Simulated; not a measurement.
Ta₂C₂, 4 atoms. Hardware: 4 threads of Arm Neoverse V2 on a shared host.

In the def2 sets Ta takes a core potential; there is no spin–orbit coupling. Correlated methods freeze 2 core orbitals; core or outer-core shells of Ta are correlated, in sets that lack core-valence functions.

Question: How many basis functions does each of these runs have, and roughly what does it cost? RPA@PBE/def2-TZVP, charge 0 triplet, energy, from earlier orbitals; PBE0-D4/def2-SVP, charge 0 singlet, energy with a search over starts; PBE0-D4/def2-SVP, charge 0 unrestricted singlet, energy with a search over starts; RPA@PBE/def2-TZVP, charge 0 singlet, energy, from earlier orbitals; PBE-D4/def2-TZVP, charge 0 triplet, relaxation, 6 steps; PBE-D4/def2-TZVP, charge 0 singlet, energy and forces, from earlier orbitals; r2SCAN-D4/def2-TZVP, charge 0 singlet, energy, from earlier orbitals; B2PLYP/def2-TZVP, charge 0 triplet, energy, from earlier orbitals; PBE-D4/def2-TZVPD, charge -1 doublet at the geometry of the charge 0 singlet, energy, from earlier orbitals; r2SCAN-D4/def2-TZVPD, charge -1 doublet at the geometry of the charge 0 singlet, energy, from earlier orbitals; B3LYP-D4/def2-TZVP, charge 0 singlet, energy, from earlier orbitals; PBE-D4/def2-TZVP, charge 0 quintet, energy, from earlier orbitals.

Answer: Other jobs shared the machine, so times can vary by a factor of up to 3. A dash marks memory too small to be measured apart from the calling script's.

```json
{"run": "PBE-D4/def2-TZVP, charge 0 singlet, energy and forces, from earlier orbitals", "functions": "142", "fitting or Cholesky vectors": "1034", "wall time": "1.4 s", "peak host memory (GiB)": "–"}
{"run": "PBE0-D4/def2-SVP, charge 0 singlet, energy with a search over starts", "functions": "92", "fitting or Cholesky vectors": "976", "wall time": "1.5 s", "peak host memory (GiB)": "–"}
{"run": "B3LYP-D4/def2-TZVP, charge 0 singlet, energy, from earlier orbitals", "functions": "142", "fitting or Cholesky vectors": "1108", "wall time": "1.7 s", "peak host memory (GiB)": "–"}
{"run": "PBE-D4/def2-TZVP, charge 0 quintet, energy, from earlier orbitals", "functions": "142", "fitting or Cholesky vectors": "1034", "wall time": "2.8 s", "peak host memory (GiB)": "–"}
{"run": "r2SCAN-D4/def2-TZVP, charge 0 singlet, energy, from earlier orbitals", "functions": "142", "fitting or Cholesky vectors": "1034", "wall time": "3 s", "peak host memory (GiB)": "–"}
{"run": "PBE-D4/def2-TZVPD, charge -1 doublet at the geometry of the charge 0 singlet, energy, from earlier orbitals", "functions": "160", "fitting or Cholesky vectors": "1080", "wall time": "3.3 s", "peak host memory (GiB)": "–"}
{"run": "RPA@PBE/def2-TZVP, charge 0 singlet, energy, from earlier orbitals", "functions": "142", "fitting or Cholesky vectors": "1146", "wall time": "4 s", "peak host memory (GiB)": "–"}
{"run": "B2PLYP/def2-TZVP, charge 0 triplet, energy, from earlier orbitals", "functions": "142", "fitting or Cholesky vectors": "1146", "wall time": "4.3 s", "peak host memory (GiB)": "–"}
{"run": "RPA@PBE/def2-TZVP, charge 0 triplet, energy, from earlier orbitals", "functions": "142", "fitting or Cholesky vectors": "1146", "wall time": "4.7 s", "peak host memory (GiB)": "–"}
{"run": "PBE-D4/def2-TZVP, charge 0 triplet, relaxation, 6 steps", "functions": "142", "fitting or Cholesky vectors": "1034", "wall time": "11 s", "peak host memory (GiB)": "–"}
{"run": "PBE0-D4/def2-SVP, charge 0 unrestricted singlet, energy with a search over starts", "functions": "92", "fitting or Cholesky vectors": "976", "wall time": "12 s", "peak host memory (GiB)": "–"}
{"run": "r2SCAN-D4/def2-TZVPD, charge -1 doublet at the geometry of the charge 0 singlet, energy, from earlier orbitals", "functions": "160", "fitting or Cholesky vectors": "1080", "wall time": "21 s", "peak host memory (GiB)": "–"}
```
